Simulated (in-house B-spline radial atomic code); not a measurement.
## PBEsol excitations of At⁷⁺

Method: PBEsol. Computed with a B-spline radial code for spherical atoms: linear response of the closed shell [Xe] 4f14 5d10 with the functional's adiabatic kernel; scalar-relativistic (spin-free one-electron X2C), finite nucleus, no spin-orbit coupling, no double excitations, S, P, D and F terms only; shells from n = 3 respond. Only terms of natural parity with L up to 3 were computed.

Spin-orbit coupling is strong here, so these LS terms don't match observed levels.

Command:
```bash
python run_td.py task.json out
```
Settings (radii: box in bohr, nucleus in fm):
```
Z                        85
electrons                78
configuration            [Xe] 4f14 5d10
hamiltonian              x2c
method                   pbesol
box_radius               12.81
rms_radius               5.53912
intervals                69
```

Cost of the run: 9.4 s on 1 thread of Arm Neoverse N1, on a shared host.

The lowest states, in the order of their Tamm-Dancoff energies; the method's threshold (minus the highest occupied level) is 123.06 eV. Labels give the largest channel, * marks a mixed state, and oscillator strengths are full-response dipole values. Semilocal kernels can invert the small singlet-triplet splittings of Rydberg terms. Energies in eV:

```
     state  full response  Tamm-Dancoff  oscillator strength
5d → 6s 3D         28.396        28.419                    -
5d → 6s 1D         29.583        29.616                    -
5d → 6p 3P          46.73         46.76                    -
5d → 6p 3F          47.01         47.02                    -
5d → 6p 1F          47.58         47.59                    -
5d → 6p 1P          48.77         48.86                  1.2
5d → 5f 3P          64.05         64.09                    -
5d → 5f 3F          64.97         65.00                    -
5d → 5f 1F          66.77         66.81                    -
5d → 6d 3S          68.55         68.57                    -
5d → 6d 3D          69.36         69.37                    -
5d → 6d 1D          69.86         69.88                    -
5d → 6d 1S          73.75         74.18                    -
5d → 7s 3D              ?             ?                    -
5d → 7s 1D          75.01         75.02                    -
5d → 5f 1P          74.71         75.79                 6.82
5d → 7p 3P          82.12         82.13                    -
5d → 7p 3F              ?             ?                    -
5d → 7p 1F          82.39         82.39                    -
5d → 7p 1P          82.78         82.83                0.507
5d → 6f 3P          89.60         89.61                    -
5d → 6f 3F          89.86         89.86                    -
```

Problem. Where does 5d → 7s 3D lie?

Solution. At 74.77 eV in full response, 74.77 eV in Tamm-Dancoff.

Problem. Where does 5d → 7p 3F lie?

Solution. At 82.22 eV in full response, 82.23 eV in Tamm-Dancoff.

Problem. How large is the singlet-triplet splitting of 5d → 6s (D terms) in Tamm-Dancoff?

Solution. 1.2 eV, from the unrounded values.

Problem. What polarisabilities and dispersion coefficient does the method give?

Solution. Dipole 1.852 bohr³, quadrupole 3.253 bohr⁵, C6 7.57 hartree·bohr⁶ for two such species.
